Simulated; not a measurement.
Reaction (formal exchange of groups at a B–C bond): `BCN(B)C` + `C[SiH2]S[SiH3]` → `BC[SiH2]S[SiH3]` + `BN(C)C`

Computed with an electronic-structure code on PBE0-D4/def2-TZVP structures; ΔE is electronic, products minus reactants. CCSD(T)/CBS adds triple-zeta CCSD(T) − MP2 to the extrapolated MP2 energy (def2 sets, frozen cores). One conformer a species, not always the lowest.

```csv
level,ΔE (kJ/mol)
SCS-MP2/def2-TZVPP,-23.2
HF/CBS(def2),-7.5
```

(1) What does CCSD(T)/CBS give? (Best estimate.)

Largest T1 diagnostic among the species: 0.013.

## Answers

(1) Computed: -23.8 kJ/mol. The listed levels differ from it by 0.6, 16.3 kJ/mol.

In def2-TZVPP, CCSD(T) changes the Hartree–Fock value by −16.2 kJ/mol (the triples alone add −3.0 kJ/mol) and MP2 changes it by −19.1 kJ/mol. The D4 term adds −8.3 kJ/mol with B3LYP and −4.4 kJ/mol with PBE0; it sums over pairs of atoms, weighted by their polarisabilities, and B3LYP, whose exchange is more repulsive, gets the larger term.

B3LYP here is the variant with VWN-RPA as its local correlation; programs differ in this.

CCSD(T)/CBS has its own doubt, a few kJ/mol and more with outer-core shells, so smaller differences from it don't rank the levels.

Wall-clock times of runs on species here (12 to 14 atoms): PBE0-D4/def2-TZVPP single point (4 runs), 1.2 to 6 s each; CCSD(T)/def2-TZVPP single point (4 runs), 31 s to 17 min each. They ran on 2 to 4 threads of various AMD EPYC and Arm Neoverse processors (where recorded). Some hosts were shared with other jobs. The program was a development build.
